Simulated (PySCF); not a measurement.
Input for PySCF:
```python
from pyscf import gto, scf, dft

mol = gto.Mole()
mol.atom = '''
    C     0.007376   -0.542581   -0.035516
    O    -0.023996    0.767211    0.026174
    H     1.056498   -0.912751    0.044622
    H    -0.435222   -0.988122    0.886279
    H    -0.473558   -0.981330   -0.927194
'''
mol.basis = 'sto-3g'
mol.charge = 0
mol.spin = 1
mol.verbose = 3
mol.build()

mf = dft.UKS(mol)
mf.xc = 'blyp'
mf = mf.density_fit(auxbasis='def2-universal-jkfit')
mf.kernel()
```

Q: What is the computed dipole moment (PySCF with DF-BLYP/STO-3G)?

A: 1.22 D

Q: What Mulliken (on the basis functions themselves) charges in atom order does DF-BLYP/STO-3G give?

A: C1 -0.13, O2 -0.12, H3 0.09, H4 0.09, H5 0.06

Q: Predict the number of basis functions from DF-BLYP/STO-3G.

A: 13

Q: Give the HOMO energy at the level DF-BLYP/STO-3G.

A: -1.78 eV

Q: Estimate the nuclear repulsion energy that DF-BLYP/STO-3G returns for this input.

A: 35.1391 Eh

Q: What is the computed <S^2> (DF-BLYP/STO-3G)?

A: 0.752

These values belong to the state on which the SCF converged, which isn't shown to be the lowest.
